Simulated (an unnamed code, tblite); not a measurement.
Removing and adding an electron: [Cu(CO)4]+ (CuC4O4⁺). Charge 1, multiplicity 1. Geometry: PBE0-D4/def2-SVP. The unnamed code, gas phase; energy differences of separate SCF runs; the oxidised species was run as a doublet alone; the reduced species was run as a doublet alone.

```xyz
9

Cu    0.0021    0.0007    0.0026
C    -1.4730    1.2901   -0.4009
O    -2.3009    2.0086   -0.6327
C     1.7229    0.9978    0.2037
O     2.6861    1.5590    0.3161
C     0.1609   -1.3115   -1.4980
O     0.2486   -2.0475   -2.3382
C    -0.4090   -0.9742    1.6988
O    -0.6376   -1.5229    2.6486
```

The xTB rows come from tblite. Correlated methods freeze 17 core orbitals. The rows differ in basis, and correlated rows in double-zeta sets carry the largest basis error. HOMO above LUMO, or a gap near zero within one spin, warns that the state may not be the lowest or that an electron is smeared out.

Q: Estimate orbital energies and vertical ionisation energies and electron affinities at: GFN1-xTB; GFN2-xTB; HF/def2-SVP; PBE-D4/def2-TZVP; PBE0-D4/def2-TZVP; ωB97M-V/def2-TZVP; MP2/def2-SVP; CCSD/def2-SVP; CCSD(T)/def2-SVP.

A: 
```tsv
level	−HOMO (eV)	vertical IE (eV)	−LUMO (eV)	vertical EA (eV)	HOMO–LUMO gap (eV)	IE − EA (eV)	remarks
GFN1-xTB	17.34	20.03	14.20	11.52	3.14	8.51	–
GFN2-xTB	15.91	19.42	12.96	10.31	2.95	9.12	–
HF/def2-SVP	–	13.34	–	–	–	–	–
PBE-D4/def2-TZVP	12.48	15.89	7.63	5.14	4.85	10.75	gap within one spin near zero (+2 doublet), gap within one spin near zero (doublet)
PBE0-D4/def2-TZVP	14.07	15.72	6.54	4.82	7.53	10.90	–
ωB97M-V/def2-TZVP	16.49	15.74	4.25	–	12.25	–	–
MP2/def2-SVP	–	16.16	–	–	–	–	–
CCSD/def2-SVP	–	15.09	–	–	–	–	–
CCSD(T)/def2-SVP	–	15.36	–	–	–	–	–
```

   Raw xTB energy differences between charge states are shifted by several eV; the methods need an empirical correction for them.

Timing: runs behind this (inputs of 9 atoms), on Arm Neoverse N1. For example: PBE-D4/def2-TZVP single point in the unnamed code (3 runs), 5 to 29 s each on 4 threads; wB97M-V/def2-TZVP single point in the unnamed code (2 runs), 26 to 96 s each on 4 threads; PBE0-D4/def2-TZVP single point in the unnamed code (3 runs), 16 s to 2.2 min each on 4 threads. The times give a sense of scale, and aren't a controlled comparison. The hosts were shared, so the times are rough. The unnamed code was a development build.
